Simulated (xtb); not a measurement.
xtb input (GFN1-xTB):

```bash
xtb mol.xyz --gfn 1 --sp --chrg 0 --uhf 1
```
mol.xyz:
```
1

Tl     0.00000000     0.00000000     0.00000000
```

Output:

```
-----------------------------------------------------------
     |                   =====================                   |
     |                           x T B                           |
     |                   =====================                   |
     |                         S. Grimme                         |
     |          Mulliken Center for Theoretical Chemistry        |
     |                    University of Bonn                     |
      -----------------------------------------------------------

   xtb is free software: you can redistribute it and/or modify it under
   the terms of the GNU Lesser General Public License as published by
   the Free Software Foundation, either version 3 of the License, or
   (at your option) any later version.

   xtb is distributed in the hope that it will be useful,
   but WITHOUT ANY WARRANTY; without even the implied warranty of
   MERCHANTABILITY or FITNESS FOR A PARTICULAR PURPOSE.  See the
   GNU Lesser General Public License for more details.

   Cite this work as:
   * C. Bannwarth, E. Caldeweyher, S. Ehlert, A. Hansen, P. Pracht,
     J. Seibert, S. Spicher, S. Grimme, WIREs Comput. Mol. Sci., 2020, 11,
     e01493. DOI: 10.1002/wcms.1493

   for GFN2-xTB:
   * C. Bannwarth, S. Ehlert and S. Grimme., J. Chem. Theory Comput., 2019,
     15, 1652-1671. DOI: 10.1021/acs.jctc.8b01176
   for GFN1-xTB:
   * S. Grimme, C. Bannwarth, P. Shushkov, J. Chem. Theory Comput., 2017,
     13, 1989-2009. DOI: 10.1021/acs.jctc.7b00118
   for GFN0-xTB:
   * P. Pracht, E. Caldeweyher, S. Ehlert, S. Grimme, ChemRxiv, 2019, preprint.
     DOI: 10.26434/chemrxiv.8326202.v1
   for GFN-FF:
   * S. Spicher and S. Grimme, Angew. Chem. Int. Ed., 2020, 59, 15665-15673.
     DOI: 10.1002/anie.202004239

   for ALPB and GBSA implicit solvation:
   * S. Ehlert, M. Stahn, S. Spicher, S. Grimme, J. Chem. Theory Comput.,
     2021, 17, 4250-4261. DOI: 10.1021/acs.jctc.1c00471

   for ddCOSMO and CPCM-X implicit solvation:
   * M. Stahn, S. Ehlert, S. Grimme, J. Phys. Chem. A,
     2023, XX, XXXX-XXXX. DOI: 10.1021/acs.jpca.3c04382

   for DFT-D4:
   * E. Caldeweyher, C. Bannwarth and S. Grimme, J. Chem. Phys., 2017,
     147, 034112. DOI: 10.1063/1.4993215
   * E. Caldeweyher, S. Ehlert, A. Hansen, H. Neugebauer, S. Spicher,
     C. Bannwarth and S. Grimme, J. Chem. Phys., 2019, 150, 154122.
     DOI: 10.1063/1.5090222
   * E. Caldeweyher, J.-M. Mewes, S. Ehlert and S. Grimme, Phys. Chem. Chem. Phys.
     2020, 22, 8499-8512. DOI: 10.1039/D0CP00502A

   for sTDA-xTB:
   * S. Grimme and C. Bannwarth, J. Chem. Phys., 2016, 145, 054103.
     DOI: 10.1063/1.4959605

   in the mass-spec context:
   * V. Asgeirsson, C. Bauer and S. Grimme, Chem. Sci., 2017, 8, 4879.
     DOI: 10.1039/c7sc00601b
   * J. Koopman and S. Grimme, ACS Omega 2019, 4, 12, 15120-15133.
     DOI: 10.1021/acsomega.9b02011

   for metadynamics refer to:
   * S. Grimme, J. Chem. Theory Comput., 2019, 155, 2847-2862
     DOI: 10.1021/acs.jctc.9b00143

   for SPH calculations refer to:
   * S. Spicher and S. Grimme, J. Chem. Theory Comput., 2021, 17, 1701-1714
     DOI: 10.1021/acs.jctc.0c01306

   for ONIOM refer to:
   * C. Plett, A. Katbashev, S. Ehlert, S. Grimme, M. Bursch,
     Phys. Chem. Chem. Phys., 2023, 25, 17860-17868. DOI: 10.1039/D3CP02178E

   for DIPRO refer to:
   * J. Kohn, N. Gildemeister, S. Grimme, D. Fazzi, A. Hansen,
     J. Chem. Phys., 2023, just accepted.

   for PTB refer to:
   * S. Grimme, M. Mueller, A. Hansen, J. Chem. Phys., 2023, 158, 124111.
     DOI: 10.1063/5.0137838

   with help from (in alphabetical order)
   P. Atkinson, C. Bannwarth, F. Bohle, G. Brandenburg, E. Caldeweyher
   M. Checinski, S. Dohm, S. Ehlert, S. Ehrlich, I. Gerasimov, C. Hölzer
   A. Katbashev, J. Kohn, J. Koopman, C. Lavigne, S. Lehtola, F. März, M. Müller,
   F. Musil, H. Neugebauer, J. Pisarek, C. Plett, P. Pracht, F. Pultar,
   J. Seibert, P. Shushkov, S. Spicher, M. Stahn, M. Steiner, T. Strunk,
   J. Stückrath, T. Rose, and J. Unsleber

   ID    Z sym.   atoms
    1   81 Tl     1

           -------------------------------------------------
          |                Calculation Setup                |
           -------------------------------------------------

           -------------------------------------------------
          |                 G F N 1 - x T B                 |
           -------------------------------------------------

        Reference                      10.1021/acs.jctc.7b00118
      * Hamiltonian:
        H0-scaling (s, p, d)           1.850000    2.250000    2.000000
        zeta-weighting                 0.000000
      * Dispersion:
        s8                             2.400000
        a1                             0.630000
        a2                             5.000000
        s9                             0.000000
      * Repulsion:
        kExp                           1.500000
        rExp                           1.000000
      * Coulomb:
        alpha                          2.000000
        third order                    atomic
        anisotropic                    false
      * Halogen bond correction:
        rad-scale                      1.300000
        damping                        0.440000

          ...................................................
          :                      SETUP                      :
          :.................................................:
          :  # basis functions                   4          :
          :  # atomic orbitals                   4          :
          :  # shells                            2          :
          :  # electrons                         3          :
          :  # halogen bonds                     0          :
          :  max. iterations                   250          :
          :  Hamiltonian                  GFN1-xTB          :
          :  restarted?                      false          :
          :  GBSA solvation                  false          :
          :  PC potential                    false          :
          :  electronic temp.          300.0000000     K    :
          :  accuracy                    1.0000000          :
          :  -> integral cutoff          0.2500000E+02      :
          :  -> integral neglect         0.1000000E-07      :
          :  -> SCF convergence          0.1000000E-05 Eh   :
          :  -> wf. convergence          0.2000000E-04 e    :
          :  Broyden damping             0.4000000          :
          :  net charge                          0          :
          :  unpaired electrons                  1          :
          ...................................................

 iter      E             dE          RMSdq      gap      omega  full diag
   1     -1.1137677 -0.111377E+01  0.711E-14    0.00       0.0  T
   2     -1.1137677  0.000000E+00  0.568E-14    0.00       0.0  T
   3     -1.1137677  0.000000E+00  0.438E-14    0.00       0.0  T

   *** convergence criteria satisfied after 3 iterations ***

         #    Occupation            Energy/Eh            Energy/eV
      -------------------------------------------------------------
         1        2.0000           -0.4616956             -12.5634
         2        0.3333           -0.1885624              -5.1310 (HOMO)
         3        0.3333           -0.1885624              -5.1310 (LUMO)
         4        0.3333           -0.1885624              -5.1310
      -------------------------------------------------------------
                  HL-Gap            0.0000000 Eh            0.0000 eV
             Fermi-level           -0.2571749 Eh           -6.9981 eV

 SCC (total)                   0 d,  0 h,  0 min,  0.001 sec
 SCC setup                      ...        0 min,  0.000 sec ( 10.869%)
Note: The following floating-point exceptions are signalling: IEEE_DENORMAL
normal termination of xtb
 Dispersion                     ...        0 min,  0.000 sec (  3.403%)
 classical contributions        ...        0 min,  0.000 sec (  0.725%)
 integral evaluation            ...        0 min,  0.000 sec ( 13.896%)
 iterations                     ...        0 min,  0.000 sec ( 61.240%)
 molecular gradient             ...        0 min,  0.000 sec (  2.369%)
 printout                       ...        0 min,  0.000 sec (  6.337%)

         :::::::::::::::::::::::::::::::::::::::::::::::::::::
         ::                     SUMMARY                     ::
         :::::::::::::::::::::::::::::::::::::::::::::::::::::
         :: total energy              -1.113767652328 Eh    ::
         :: gradient norm              0.000000000000 Eh/a0 ::
         :: HOMO-LUMO gap              0.000000000000 eV    ::
         ::.................................................::
         :: SCC energy                -1.113767652328 Eh    ::
         :: -> electrostatic           0.000000000000 Eh    ::
         :: repulsion energy           0.000000000000 Eh    ::
         :: dispersion energy          0.000000000000 Eh    ::
         :: halogen bond corr.         0.000000000000 Eh    ::
         :: add. restraining           0.000000000000 Eh    ::
         :: total charge              -0.000000000000 e     ::
         :::::::::::::::::::::::::::::::::::::::::::::::::::::

           -------------------------------------------------
          |                Property Printout                |
           -------------------------------------------------

    * Orbital Energies and Occupations

         #    Occupation            Energy/Eh            Energy/eV
      -------------------------------------------------------------
         1        2.0000           -0.4616956             -12.5634
         2        0.3333           -0.1885624              -5.1310 (HOMO)
         3        0.3333           -0.1885624              -5.1310 (LUMO)
         4        0.3333           -0.1885624              -5.1310
      -------------------------------------------------------------
                  HL-Gap            0.0000000 Eh            0.0000 eV
             Fermi-level           -0.2571749 Eh           -6.9981 eV

  Mulliken/CM5 charges         n(s)   n(p)   n(d)
     1Tl   -0.00000 -0.00000   2.000  1.000  0.000

Wiberg/Mayer (AO) data.
largest (>0.10) Wiberg bond orders for each atom

 ---------------------------------------------------------------------------
     #   Z sym  total        # sym  WBO       # sym  WBO       # sym  WBO
 ---------------------------------------------------------------------------
     1  81 Tl   0.000
 ---------------------------------------------------------------------------

 dipole moment from electron density (au)
     X       Y       Z
   0.0000   0.0000   0.0000  total (Debye):    0.000

           -------------------------------------------------
          | TOTAL ENERGY               -1.113767652328 Eh   |
          | GRADIENT NORM               0.000000000000 Eh/α |
          | HOMO-LUMO GAP               0.000000000000 eV   |
           -------------------------------------------------

------------------------------------------------------------------------
------------------------------------------------------------------------
 total:
 SCF:
```
